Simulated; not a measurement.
Candidate structures and what became of them. Ga2(mu-F)2H4. Multiplicity 1 throughout.

Atoms are numbered as in this geometry, which each start damages in one way:

```xyz
8

Ga     1.5694    -0.0144    -0.0043
Ga    -1.5661     0.0133     0.0044
F     -0.0065     1.2448     0.0086
H      2.1820    -0.0021     1.3966
H      2.1425    -0.0092    -1.4226
F      0.0049    -1.2380     0.0171
H     -2.1743     0.0063     1.4088
H     -2.1520    -0.0007    -1.4086
```
Charge 0, spin multiplicity 1.

Level of theory: PBE0/def2-TZVP, restricted.

```csv
,start,first stationary point,final structure,point group,ΔE (kcal/mol)
A,positions of Ga2 and F3 exchanged,minimum,"lost Ga–F, Ga–F, Ga–H; formed Ga–Ga, F–H (bonds: 2 F–Ga, 1 F–H, 1 Ga–Ga, 3 Ga–H)",Cs,32.1
B,bond Ga1-H5 stretched by 0.5 A,minimum,same bonds,D2h,0.0
C,all coordinates scaled by 0.88,minimum,same bonds,D2h,0.0
D,all coordinates scaled by 1.25,minimum,same bonds,D2h,0.0
```

ΔE is the electronic energy of the final structure above the lowest one found. Bonds are judged by distance (1.2 times the sum of covalent radii, 1.32 for bridging hydrogen, 1.5 where pieces are held stiffly; atoms across a flat four-ring of two O, N, S or halogen bridges, and doubly bridged s-block atoms, are not joined). A few starts can't show that the lowest structure is among them.
